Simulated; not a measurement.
Q: All-electron calculation, scalar-relativistic Kohn-Sham, LDA (Slater exchange, Perdew-Wang correlation), spin-unpolarised, spherical densities, finite nucleus; Fermi nuclear charge, rms radius of each element as measured or else 0.836 A^(1/3) + 0.57 fm. Program: a radial shooting solver on a logarithmic mesh with Libxc functionals. Response by self-consistent Sternheimer equations with the Hartree and adiabatic LDA kernel, the relativistic mass of each level held fixed and spin-orbit coupling left out. For heavy and open-shell atoms this level of theory can miss by tens of per cent. Rank Am+, Am, Fe3+, Pm+, Rb, C3+, Es3+, Ga+, Ag+ (NIST ground configurations) by static dipole polarisability, largest first.

A: Rb 280.4, Am 132.4, Pm+ 78.98, Am+ 58.18, Ga+ 16.70, Ag+ 10.74, Es3+ 7.280, C3+ 2.734, Fe3+ 2.049 bohr^3.

Run times: 9 timed runs behind this took 0.16 to 2.2 s of wall time each (median 1 s), on one thread (processor not recorded).
